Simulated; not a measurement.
Er V, configuration [Kr] 4d10 4f10 5p6 5d2 (not the ground configuration). All-electron calculation, Dirac Kohn-Sham, SOGGA, spin-unpolarised, spherical densities, point nucleus; open shells are shared between the two j in proportion to 2j + 1. Program: a radial shooting solver on a logarithmic mesh with Libxc functionals.

Spin-orbit splittings of the eigenvalues, e(l+1/2) - e(l-1/2), with zeta = 2 splitting/(2l+1) and mean radii in bohr:

shell  occ.  splitting (eV)  zeta (eV)  <r> j=l-1/2  <r> j=l+1/2
2p        6           916.3      610.9      0.07148      0.07876
3p        6           192.4      128.3       0.2147       0.2284
3d       10           42.05      16.82       0.2013       0.2056
4p        6           43.64      29.10       0.5158       0.5467
4d       10           7.997      3.199       0.5729       0.5836
4f       10           1.257     0.3590       0.7085       0.7172
5p        6           6.842      4.561        1.297        1.378
5d        2          0.8014     0.3206        1.770        1.801

The run behind this needed 0.23 s on one thread of Arm Neoverse N1. The host was shared with other jobs, which can slow a run.
